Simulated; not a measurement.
A set of 12 reactions (ligand exchange), with CCSD(T)/CBS values in kJ/mol:

```json
{"reaction": "`[OH][Hf]([OH])([F])[I]` + `CCNC` → `CC[N](C)[Hf]([OH])([OH])[F]` + HI", "ΔE": "96.6"}
{"reaction": "`CC[SiH2][SnH3]` + H–F → `CC[SiH2]F` + `[SnH4]`", "ΔE": "-101.7"}
{"reaction": "`CB[SiH](O)S` + `BS` → `BSBC` + `O[SiH2]S`", "ΔE": "-100.7"}
{"reaction": "`CB[SiH2][SiH2]Cl` + `C[SeH]` → `C[Se][SiH2]Cl` + `CB[SiH3]`", "ΔE": "-57.8"}
{"reaction": "`[OH][AlH][CH2]N[SiH3]` + HCl → `[OH][AlH][Cl]` + `CN[SiH3]`", "ΔE": "-181.0"}
{"reaction": "`NC([SiH3])[SiH2]Cl` + `OBS` → `[SiH3]OBS` + `NC[SiH2]Cl`", "ΔE": "-91.2"}
{"reaction": "`C#[C][Ti]([Cl])([Cl])[Cl]` + HBr → `[Cl][Ti]([Cl])([Cl])[Br]` + `C#C`", "ΔE": "-128.0"}
{"reaction": "`[CH3][GaH][NH2]` + HCl → `[CH3][GaH][Cl]` + NH₃", "ΔE": "-80.1"}
{"reaction": "`[SeH][InH2]` + H₂Se → `[SeH][SeH]` + `[InH3]`", "ΔE": "131.7"}
{"reaction": "`C#[C][GeH2][Cl]` + `N[Si](F)(F)Cl` → `F[Si](F)(Cl)[NH][GeH2][Cl]` + `C#C`", "ΔE": "-7.9"}
{"reaction": "`P[SiH2]Cl` + `CO[SiH](F)S` → `CO[SiH](F)S[SiH2]Cl` + PH₃", "ΔE": "-50.5"}
{"reaction": "`[AlH2][O]/C=N\\[SiH3]` + `O[Si](O)(F)Cl` → `O[Si](F)(Cl)O[SiH3]` + `N=C[O][AlH2]`", "ΔE": "-59.3"}
```

Computed with an electronic-structure code on PBE0-D4/def2-TZVP structures; ΔE is electronic, products minus reactants. CCSD(T)/CBS adds triple-zeta CCSD(T) − MP2 to the extrapolated MP2 energy (def2 sets, frozen cores). This one scheme is used for every species. DFT in def2-TZVPP. B3LYP here is the variant with VWN-RPA as its local correlation; programs differ in this. Elements past krypton have def2 core potentials. For Br, Ga, Ge, Hf, I, In, Se, Sn, Ti outer-core shells are correlated without core-valence functions, which leaves a few kJ/mol of doubt a bond. Scalar relativity is left out up to krypton. Each species was taken in one conformer, which may not be the lowest. Close contacts that the SMILES don't draw, and that count in the energies: S···B 2.13 Å in `CB[SiH](O)S`.

Give the mean, mean absolute and largest difference (level minus CCSD(T)/CBS, kJ/mol) for: PBE0-D4, B3LYP-D4, B2PLYP, PBE, PBE0, B3LYP, MP2/def2-TZVPP, SCS-MP2/def2-TZVPP, CCSD/def2-TZVPP, CCSD(T)/def2-TZVPP, HF/def2-QZVPP, MP2/def2-QZVPP, HF/CBS(def2), CCSD/CBS(def2). (Estimate.)

The calculation gave: 
| level | mean | mean absolute | largest |
| --- | --- | --- | --- |
| PBE0-D4 | 4.3 | 7.6 | 17.6 |
| B3LYP-D4 | -2.1 | 4.3 | -14.3 |
| B2PLYP | -3.0 | 5.5 | -17.8 |
| PBE | 6.8 | 10.0 | 26.6 |
| PBE0 | 4.1 | 7.4 | 13.7 |
| B3LYP | -2.4 | 8.1 | -20.9 |
| MP2/def2-TZVPP | -1.1 | 3.0 | -5.3 |
| SCS-MP2/def2-TZVPP | -3.3 | 4.4 | -14.9 |
| CCSD/def2-TZVPP | -1.1 | 4.6 | 12.3 |
| CCSD(T)/def2-TZVPP | 0.3 | 3.2 | 7.9 |
| HF/def2-QZVPP | -13.5 | 21.8 | -57.1 |
| MP2/def2-QZVPP | -1.6 | 3.5 | -10.5 |
| HF/CBS(def2) | -13.6 | 21.8 | -57.3 |
| CCSD/CBS(def2) | -1.4 | 3.1 | -8.5 |

The largest T1 diagnostic in the set is 0.024, for `C#[C][Ti]([Cl])([Cl])[Cl]` (customary mark 0.02).

CCSD(T)/CBS is a level of theory with its own doubt, and the functionals carry their triple-zeta basis error, so these figures describe this set and don't rank the functionals.

Wall-clock times of runs on species here (2 to 18 atoms): PBE0-D4/def2-TZVPP single point (46 runs), 0.15 to 8.5 s each on 2 to 4 threads, plus one NVIDIA H100 GPU for 5 of the runs; B3LYP-D4/def2-TZVPP single point (46 runs), 0.25 to 10 s each on 2 to 4 threads, plus one NVIDIA H100 GPU for 5 of the runs; CCSD(T)/def2-QZVPP single point (16 runs), 0.75 s to 3.2 min each on 2 threads, plus one NVIDIA H100 GPU for 5 of the runs; PBE0-D4/def2-TZVP relaxation (46 runs), 0.65 s to 2.8 min each on 2 to 4 threads, plus one NVIDIA H100 GPU for 7 of the runs; CCSD(T)/def2-TZVPP single point (46 runs), 0.25 s to 15 min each on 2 to 4 threads, plus one NVIDIA H100 GPU for 8 of the runs; PBE0-D4/def2-TZVP vibrational analysis (34 runs), 1.2 s to 3.7 min each on 2 to 4 threads, plus one NVIDIA H100 GPU for one of the runs. They ran on various AMD EPYC, Arm Neoverse and Intel Xeon processors (where recorded). Some hosts and some GPUs were shared, and the program was a development build.
